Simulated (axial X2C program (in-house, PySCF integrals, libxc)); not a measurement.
CmS: the levels of the configuration f8 s0

Calculated with an in-house all-electron X2C program for linear molecules (integrals from PySCF): two-component X2C with atomic mean-field Coulomb and Gaunt terms, basis Cm dyall-v3z, S dyall-av3z (cores contracted in-house). Orbitals come from Hartree–Fock averaged over the configuration Cm f8 s0; CI then distributes these electrons over the f, s shells of Cm.

R = 2.429 Å (near the minimum of the configuration average).

Active spinors (ω > 0):

```tsv
shell	ω	ε (eV)	character
f	5/2	-2.11	100% Cm f
f	3/2	-2.03	99% Cm f
f	1/2	-1.99	97% Cm f
f	7/2	-0.93	100% Cm f
f	5/2	-0.84	99% Cm f
f	3/2	-0.79	98% Cm f
f	1/2	-0.77	93% Cm f, 4% Cm s
s	1/2	-0.40	57% Cm s, 30% Cm p, 4% Cm d
```

Lowest levels of this model:

```
Ω  energy (cm⁻¹)     g∥   μ (D)      configuration
6              0  17.65  -11.33            100% f8
0            158   0.00  -10.64             97% f8
1            188   3.28  -10.66             97% f8
2            254   6.42  -10.71             97% f8
3            343   9.26  -10.84             98% f8
5            349  14.47  -11.27            100% f8
4            435  11.69  -11.09             99% f8
3           2653  10.31  -10.24  92% f8 + 8% f7 s1
2           3139   5.63  -10.54  95% f8 + 5% f7 s1
4           3480  11.95  -10.76             96% f8
1           3627   1.36  -10.72             96% f8
5           3891  15.01  -11.23            100% f8
3           3928   7.58  -10.91             97% f8
0           4107   0.00  -10.86             98% f8
0           4181   0.00  -10.70             96% f8
2           4480   4.44  -10.90             97% f8
4           4614  11.90  -10.93             97% f8
1           4680   4.62  -10.86             98% f8
1           5685   1.36  -10.76             96% f8
3           6027   8.42  -10.66  95% f8 + 5% f7 s1
2           6045   8.67  -10.67             96% f8
0           6240   0.00  -11.03             98% f8
0           6364   0.00  -10.86             96% f8
0           7730   0.00  -11.00             98% f8
0           7821   0.00  -10.92             97% f8
4           9959  15.18   -4.28  93% f7 s1 + 7% f8
0          10283   0.00   -4.02  94% f7 s1 + 6% f8
```

g∥ is the magnitude of 2⟨Lz + ge Sz⟩ for the +Ω component. μ is positive if the S end is positive.

Question: From Ω and g∥ of the lowest level, whose 2⟨Lz + ge Sz⟩ is positive, find ⟨Sz⟩ and ⟨Lz⟩ (ge = 2.0023).

Answer: Ω = ⟨Lz⟩ + ⟨Sz⟩ = 6 and ⟨Lz⟩ + ge⟨Sz⟩ = 8.825, so ⟨Sz⟩ = 2.82 and ⟨Lz⟩ = 3.18.

Occupations of the active spinors in the lowest level by ω, shell by shell in order of energy: -7/2: 0.00; -5/2: 0.95 0.05; -3/2: 0.87 0.13; -1/2: 0.76 0.24 0.00; 1/2: 0.62 0.37 0.00; 3/2: 0.46 0.54; 5/2: 1.00 1.00; 7/2: 1.00. The leading determinant has weight 0.20 among 450.

This point took 3.6 s on 1 thread of Arm Neoverse V2, on a shared host.

There is no dynamic correlation: spin–orbit spacings and, for f shells, spacings inside one term are the most reliable numbers, splittings between terms come out too wide, and energies between configurations are not reliable, so the lowest level need not be the ground state of the molecule. At most 4 roots were kept for each Ω > 0 (twice that for Ω = 0) within 2.2 eV of the lowest, so higher up levels can be missing between those listed; levels with Ω > 0 are doubly degenerate and listed once, Ω = 0 levels singly. Some active spinors are only partly of the character that their shell is named for, so the shell names and counts are nominal. States that fill the shells left empty in the average are placed too high.
